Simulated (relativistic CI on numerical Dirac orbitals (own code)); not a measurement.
## Radial parameters of Hs XLI

Computed by Dirac-Coulomb-Breit CI, separate exchange-only KLI orbitals for each configuration, model QED (radiative potential, 1s self-energy scaled to tabulated hydrogen-like ionisation energies), unscaled Slater integrals (own radial code, finite nucleus).

Slater integrals F^k, G^k are unscaled and averaged over j, outside the closed core [Kr] 4d10 4f14; ζ comes from projecting the Hamiltonian with its Breit term on Σ l·s of the shell.

- 5s²5p⁵5d: ζ(5p) = 1.0847e+06, F^2(5p,5d) = 194890, G^1(5p,5d) = 239470, G^3(5p,5d) = 153530, ζ(5d) = 109500 cm⁻¹; <r>(5p) = 0.504, <r^2>(5p) = 0.2852, <r>(5d) = 0.5435, <r^2>(5d) = 0.3325 (bohr units).
- 5s²5p⁵5f: ζ(5p) = 1.086e+06, F^2(5p,5f) = 187080, G^2(5p,5f) = 173580, G^4(5p,5f) = 122120, ζ(5f) = 20518 cm⁻¹; <r>(5p) = 0.5041, <r^2>(5p) = 0.2853, <r>(5f) = 0.5652, <r^2>(5f) = 0.3625 (bohr units).
- 5s5p⁶5d: G^2(5s,5d) = 176160, ζ(5d) = 109380 cm⁻¹; <r>(5s) = 0.4598, <r^2>(5s) = 0.2361, <r>(5d) = 0.5433, <r^2>(5d) = 0.3323 (bohr units).

Averages of the first 10 configurations, taken without configuration mixing, which lowers the lowest level and can move excited configurations by several eV; other configurations of the list can lie among them:

| Configuration | Parity | States | Average energy above the lowest level (eV) |
| --- | --- | --- | --- |
| 5s²5p⁶ | even | 1 | 0.1 |
| 5s²5p⁵5d | odd | 60 | 243.2 |
| 5s²5p⁵5f | even | 84 | 459.7 |
| 5s5p⁶5d | even | 20 | 491.0 |
| 5s²5p⁵5g | odd | 108 | 652.6 |
| 5s5p⁶5f | odd | 28 | 708.1 |
| 5s²5p⁵6s | odd | 12 | 530.8 |
| 5s5p⁶5g | even | 36 | 901.0 |
| 5p⁶5d² | even | 45 | 986.3 |
| 5p⁵5d³ | odd | 720 | 1227.4 |

Time and hardware: the calculation behind this needed 2.3 s of wall time on one thread of Arm Neoverse N1. The host was shared with other jobs, which can slow a run.
